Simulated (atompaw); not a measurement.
## What one change does to a pseudopotential (Ac (Z = 89), PAW (atompaw))

actinium, PAW, made with atompaw 4.2.0.5 (PBE, scalar-relativistic). Core [Xe] 4f14 5d10 6s2, reference 5f0 6p6 6d1 7s1.5 7p0 (charge +0.5). Waves: 7s (bound): rc 3.00 bohr; 7s channel at 4.8 Ry: rc 3.00 bohr; 6p (bound): rc 3.00 bohr; 7p (bound, empty): rc 2.65 bohr; 6d (bound): rc 3.00 bohr; 6d channel at 0.6 Ry: rc 3.00 bohr; 5f (bound, empty): rc 3.00 bohr; 5f channel at 3.8 Ry: rc 3.00 bohr. Local part: vpsmatchnc scheme with l = 4 at 1 Ry, radius 2.40 bohr. Core correction: smooth core density matched at 2.80 bohr. Augmentation charge: sinc compensation charge, radius 2.55 bohr; PAW radius 3.00 bohr; waves and projectors: custom rrkj gramschmidtortho.

Change: local potential troulliermartins scheme with l = 4 at 1 Ry, radius 2.40 bohr.

Cutoffs: the cutoffs (Ry, on a coarse ladder) from which the occupation-weighted sum of valence levels, in a spherical-Bessel basis at the reference potential, stays within 10 and 1 mRy of its value at 400 Ry; they do not see the model core or the augmentation charge, which bear on the density cutoff.

Problem. What does the change do?

Solution. The potential gets neither clearly harder nor softer (10 Ry and 15 Ry → 10 Ry and 15 Ry); the bound ghosts move from p, s to s; the range in which the p phases agree widens (upper end 1.2 → at the end of the scan). A state that the projectors do not describe sees the local part alone, so a deeper or shallower local part can create or remove a ghost.

```csv
quantity,base,changed
"cutoff, loose",10 Ry,10 Ry
"cutoff, tight",15 Ry,15 Ry
bound ghosts,"s, p",s
s: phases at 3.01 bohr within 0.05 rad from the reference energy up to (Ry; the scan ends near 5),to the end of the scan,4.1
p: phases at 3.01 bohr within 0.05 rad from the reference energy up to (Ry; the scan ends near 5),1.2,to the end of the scan
d: phases at 3.01 bohr within 0.05 rad from the reference energy up to (Ry; the scan ends near 5),2.4,2.8
f: phases at 3.01 bohr within 0.05 rad from the reference energy up to (Ry; the scan ends near 5),1.2,1.0
lowest overlap eigenvalue by channel,"s 0.02, p 0.11, d 0.70, f 0.84","s 0.04, p 0.15, d 0.74, f 0.84"
```

 A true bound ghost makes a file unfit for plane-wave use even where its test errors are small: the radial tests pick states by their node count and pass the ghost by. The cutoffs see the waves, projectors and local potential, not the compensation charge or the core.

Timing: two timed runs behind this took 10 s of wall time each, on one thread (processor not recorded).
